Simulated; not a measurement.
Consider the silylene formation by 1,1-elimination: `O[SiH2][CH2][SnH3]` → `[CH3][SnH3]` + `O[SiH]`.

Gas-phase electronic energies from the program, PBE0-D4/def2-TZVP geometries. CCSD(T)/CBS is the MP2 limit (def2-TZVPP, def2-QZVPP) plus CCSD(T) − MP2 in def2-TZVPP, frozen cores. This one scheme is used for every species. DFT in def2-TZVPP. def2 core potentials past Kr. For Sn outer-core shells are correlated without core-valence functions, which leaves a few kJ/mol of doubt a bond. Each species was taken in one conformer, which may not be the lowest.

`O[SiH2][CH2][SnH3]`:

Cartesian coordinates in Å:
```
O -1.296 -0.599 -1.746
Si -0.616 -1.369 -0.455
C 0.898 -0.479 0.157
Sn 0.486 1.540 0.765
H -1.636 0.286 -1.599
H -1.583 -1.469 0.677
H -0.297 -2.730 -0.953
H 1.322 -0.999 1.022
H 1.662 -0.444 -0.623
H -0.871 2.121 -0.109
H 0.114 1.586 2.430
H 1.817 2.556 0.435
```

`[CH3][SnH3]`:

```xyz
8

C     0.155   -1.114    0.243
Sn   -0.133    0.958   -0.209
H    -0.806   -1.628    0.260
H     0.632   -1.220    1.217
H     0.790   -1.575   -0.514
H    -0.888    1.127   -1.733
H    -1.122    1.686    0.980
H     1.372    1.766   -0.245
```

`O[SiH]`:

Z-matrix (Å, degrees):
```
O
Si 1 1.657
H 1 0.961 2 114.2
H 2 1.532 1 94.4 3 180.0
```

**Question.** Is it downhill or uphill in electronic energy at CCSD(T)/CBS, and by how much? (Best estimate.)

**Answer.** Computed: Uphill: ΔE = +197.9 kJ/mol.

**Question.** What do these levels give: r2SCAN-D4, ωB97M-V, PBE, r2SCAN, HF/def2-TZVPP, CCSD/def2-TZVPP, CCSD(T)/def2-TZVPP, HF/def2-QZVPP, MP2/def2-QZVPP, SCS-MP2/def2-QZVPP, MP2/CBS(def2), CCSD/CBS(def2)? (Estimate.)

**Answer.** The calculation gave: r2SCAN-D4 208.5, ωB97M-V 188.0, PBE 176.7, r2SCAN 205.6, HF/def2-TZVPP 181.3, CCSD/def2-TZVPP 187.8, CCSD(T)/def2-TZVPP 190.2, HF/def2-QZVPP 181.6, MP2/def2-QZVPP 212.6, SCS-MP2/def2-QZVPP 200.8, MP2/CBS(def2) 215.7, CCSD/CBS(def2) 195.5 kJ/mol.

Largest T1 diagnostic among the species: 0.016.

In def2-TZVPP, CCSD(T) changes the Hartree–Fock value by +8.9 kJ/mol (the triples alone add +2.4 kJ/mol) and MP2 changes it by +26.8 kJ/mol. From PBE to PBE0 (25 % exact exchange), in def2-TZVPP and without D4, ΔE moves by +16.4 kJ/mol. The D4 term adds +17.8 kJ/mol with B3LYP and +9.8 kJ/mol with PBE0; it sums over pairs of atoms, weighted by their polarisabilities, and B3LYP, whose exchange is more repulsive, gets the larger term.

B3LYP here is the variant with VWN-RPA as its local correlation; programs differ in this.

Wall times of runs on species here (4 to 12 atoms): PBE0-D4/def2-TZVPP single point (3 runs), 0.3 to 2.5 s each on 2 to 4 threads; B97M-V/def2-TZVPP single point (2 runs), 1.1 to 2.5 s each on 2 to 4 threads; wB97M-V/def2-TZVPP single point (3 runs), 1.2 to 8 s each on 2 to 4 threads; CCSD(T)/def2-QZVPP single point, 8.5 s on 4 threads; MP2/def2-QZVPP single point (2 runs), 4.7 to 19 s each on 2 to 4 threads; PBE0-D4/def2-TZVP vibrational analysis (2 runs), 6 to 30 s each on 2 to 4 threads. They ran on Arm Neoverse V2 or Intel Xeon Platinum 8488C (where recorded). Some hosts were shared, and the program was a development build.
